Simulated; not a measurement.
Results of a calculation; reference values are marked as such.
Ionisation of neutral dubnium, [Rn] 5f14 6d3 7s2, to [Rn] 5f14 6d2 7s2 as the strength of local exchange is varied. Code: a radial shooting solver on a logarithmic mesh with Libxc functionals. Model: scalar-relativistic Kohn-Sham, Slater X-alpha exchange (alpha = 2/3 is LDA exchange), no correlation, spin-polarised, spherical densities, finite nucleus; open shells are filled with parallel spins first (spin-orbit coupling, left out, can overturn this in heavy ions); Fermi nuclear charge, rms radius 5.96 fm (estimated from 0.836 A^(1/3) + 0.57 fm).

alpha  E(Db) (hartree)  exchange (hartree)  IE (eV)  -e of the level emptied (eV)  <r> of it (bohr)
0.589      -39350.6951           -505.6658    5.612                    2.134 (6d)             2.659
0.667      -39418.4496           -573.6788    6.408                    2.786 (6d)             2.559
0.879      -39603.2291           -759.7646    8.809                    4.853 (6d)             2.346
0.943      -39659.1913           -816.2941    9.599                    5.554 (6d)             2.293
0.973      -39685.4522           -842.8485    9.979                    5.895 (6d)             2.270

NIST Atomic Spectra Database: 6.8 +/- 0.5 eV (theoretical). The Delta-SCF value meets it near alpha = 0.70. Open shells are spherical and high-spin; term and fine-structure splittings are not resolved. Spin-orbit splitting is averaged out at the scalar-relativistic level.

Run times: 10 timed runs behind this needed 0.38 to 0.43 s of wall time each (median 0.4 s), on one thread (processor not recorded).
